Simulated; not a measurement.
Results of a calculation; reference values are marked as such.
Species: O+. Configuration: [He] 2s2 2p3 (the NIST ground configuration).

Level of theory: scalar-relativistic Kohn-Sham, LDA (Slater exchange, Perdew-Wang correlation), spin-polarised, spherical densities, finite nucleus; open shells are filled with parallel spins first; Fermi nuclear charge, rms radius 2.6991 fm (a radial shooting solver on a logarithmic mesh with Libxc functionals).

Energy parts (hartree):
total: -74.06999
kinetic: 73.87132
electron-nucleus: -172.32748
Hartree: 31.89382
exchange-correlation: -7.50765

Orbitals (lengths in bohr, moments of r in powers of bohr; r(max) is where P^2 peaks):
| orbital | occ. | eigenvalue (hartree) | r(max) |
|---|---|---|---|
| 1s up | 1 | -19.46662 | 0.1299 |
| 1s down | 1 | -19.37392 | 0.1297 |
| 2s up | 1 | -1.51431 | 0.8519 |
| 2s down | 1 | -1.30932 | 0.8702 |
| 2p up | 3 | -0.97131 | 0.7678 |
| 2p down | 0 | -0.76446 | 0.8036 |
| 3s up | 0 | -0.22256 | 3.255 |
| 3s down | 0 | -0.20063 | 3.508 |
| 3p up | 0 | -0.13975 | 3.966 |
| 3p down | 0 | -0.12534 | 4.435 |

The highest occupied level is 2p up at -26.431 eV. The electron density at the nucleus is 318.5 e/bohr^3 (large components only). The spin density at the nucleus is -0.0904 e/bohr^3 (1s -0.9100, 2s 0.8196). Summed over all electrons, <r^2> = 7.499 bohr^2, which gives a Langevin (diamagnetic) susceptibility term of -5.94 x 10^-6 cm^3/mol. Spin moment in Bohr magnetons: 3. For comparison, the ionisation energy in NIST's Atomic Spectra Database is 35.121 eV (measured). In exact Kohn-Sham theory the highest level is minus the ionisation energy, but local and semilocal functionals leave it too shallow, through self-interaction and a potential that decays too fast; potentials with the right tail come closer.

The calculation behind this took 0.07 s of wall time on one thread (processor not recorded).
